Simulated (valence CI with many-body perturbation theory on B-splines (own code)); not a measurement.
Questions on Ac76+

Computed by valence CI with perturbative core correlation (CI+MBPT): three valence electrons over a frozen Dirac-Fock core [Ne], a basis of 9 s, 9 p, 8 d, 6 f, 3 g, 1 h functions for each j, with the one-electron correlation potential Σ1, the two-electron term Σ2, the three-electron term Σ3, Breit, model QED; selected CI, second order for the rest, scaled by the run's own slope (own B-spline code, finite nucleus).

The last digits are not significant, and no measured levels were compared; by estimate large intervals hold to a few tenths of a per cent, small ones and those within an open d or f shell to about a per cent.

Levels are named by their leading jj configuration (3d3/2^4 stands for four electrons in 3d with j = 3/2), which in mixed levels can hold well under half, so a name can repeat and another be missing.

Rates and lifetimes use the calculated energies. Strong lines usually hold to 10 to 20 %, long lifetimes can be off by a factor of two.

Q: What is the ground level?

A: (3s^2 3p1/2) J=1/2, composition 100 % 3s2 3p 2P°, g = 0.636.

Q: What are the static dipole polarisabilities of the lowest levels?

A: (3s^2 3p1/2) J=1/2 0.00103 bohr³, of which the core gives 1.87e-05.

Q: What is the ionisation energy?

A: 10666 eV; NIST lists 10660 ± 110 eV (theoretical).

Q: Where does the other parity begin?

A: At (3s 3p1/2^2) J=1/2, 229.1 eV.

Q: Among levels below 2405.2 eV, which E1 lines absorb most strongly from the ground level?

A: to (3s^2 3d3/2) J=3/2 at 1.039 nm, f = 0.674; to (3s 3p1/2 3p3/2) J=1/2 at 1.084 nm, f = 0.267; to (3s 3p1/2 3p3/2) J=3/2 at 1.099 nm, f = 0.106.

Time and hardware: the calculation behind this took 16 s on one thread of Arm Neoverse V1. The host was shared with other jobs.
